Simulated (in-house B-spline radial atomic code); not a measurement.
A calculation on the einsteinium ion Es⁵⁺: its settings, and results tabulated from the run. Computed with an all-electron radial atomic-structure program (B-spline basis): scalar-relativistic (X2C) Hartree-Fock, spin-polarised, averaged over the determinants with the given up and down occupations, Fermi nucleus of rms radius 5.85048 fm.

Command:
```bash
python run_scf.py task.json out
```
Settings (nuclear radius in fm, mass in u):
```
Z                99
configuration    [Rn] 5f8
hamiltonian      x2c
method           hf
spin_polarised   True
nucleus          fermi
rms_radius       5.85048
atomic_mass      252.08298
speed_of_light   137.035999084
```

Output (hartree, bohr):
```
 radial grid: 70 intervals, B-splines of order 8, outer radius 33.6842 bohr

 iter        energy (Eh)    residual
    1      -33798.879887    1.98e+00
    2      -33818.977405    6.44e-01
    3      -33826.032213    2.04e-01
    4      -33826.593545    7.79e-02
    5      -33826.657864    2.20e-02
    6      -33826.665331    5.86e-03
    7      -33826.666104    9.25e-04
    8      -33826.666130    3.50e-04
    9      -33826.666131    2.38e-05
   10      -33826.666131    3.12e-06
   11      -33826.666131    4.33e-07

 total energy                    -33826.66613
 kinetic                           43289.3976
 electron-nucleus                 -88881.7198
 electron-electron                 11765.6560

 orbital      occ     eigenvalue          <r>       <r^2>       <1/r>       r_max
 1s up      1.000     -5121.6004    0.0112037 0.000184356     166.831    0.005951
 1s down    1.000     -5121.6006    0.0112037 0.000184356     166.831    0.005951
 2s up      1.000      -994.2073    0.0500013   0.0030409     40.4239     0.04269
 2s down    1.000      -994.2057    0.0500009  0.00304083     40.4242     0.04269
 2p up      3.000      -812.0088    0.0477558  0.00281892     27.4135     0.03656
 2p down    3.000      -812.0072    0.0477552  0.00281882     27.4137     0.03656
 3s up      1.000      -262.1456     0.131295   0.0199076     14.0457      0.1223
 3s down    1.000      -262.0792     0.131281   0.0199032     14.0479      0.1223
 3p up      3.000      -211.7049     0.136652   0.0218115     10.6769      0.1261
 3p down    3.000      -211.6267     0.136632   0.0218056     10.6786      0.1261
 3d up      5.000      -168.9415     0.126214   0.0186277     9.48996       0.104
 3d down    5.000      -168.8555     0.126179   0.0186174     9.49234       0.104
 4s up      1.000       -73.2226     0.283679   0.0909806     5.86004      0.2718
 4s down    1.000       -73.1836      0.28372   0.0909975     5.85748      0.2718
 4p up      3.000       -56.4886     0.306526    0.106877     4.72932       0.292
 4p down    3.000       -56.4544     0.306504     0.10684     4.72833       0.292
 4d up      5.000       -40.0984     0.318754    0.116924     4.17665      0.2961
 4d down    5.000       -40.0573     0.318594    0.116754     4.17687      0.2962
 5s up      1.000       -19.3958     0.583176    0.379964     2.56362      0.5567
 5s down    1.000       -19.1618     0.580269    0.376135     2.58144      0.5552
 5p up      3.000       -13.9688     0.654195     0.48003      2.1113      0.6174
 5p down    3.000       -13.6482     0.650209    0.474154     2.12739      0.6151
 4f up      7.000       -23.9233     0.309362    0.111099     3.81005      0.2538
 4f down    7.000       -23.8190       0.3098    0.111382     3.80432      0.2543
 5d up      5.000        -8.2491     0.757737    0.650852     1.75383      0.6919
 5d down    5.000        -7.7735     0.752878    0.642695     1.76704      0.6882
 6s up      1.000        -4.9207      1.23987     1.71288     1.10689       1.154
 6s down    1.000        -4.7056       1.2594     1.76649     1.07993       1.162
 6p up      3.000        -3.3462      1.46688     2.40176    0.892675       1.348
 6p down    3.000        -3.1973      1.50085     2.51134     0.86292       1.366
 5f up      7.000        -2.9248      1.00119     1.17409     1.29206      0.8261
 5f down    1.000        -2.6816      1.02241     1.23358      1.2736      0.8282
```


One-electron X2C: radii and densities carry no picture-change correction, so inner-shell <1/r> comes out high (for 1s by about 2 % at Z = 33, 5 % at 54, 10 % at 75, 30 % at 118) and <r> low.

Cost: a run of the calculation behind this needed 0.62 s of wall time on one thread (processor not recorded).
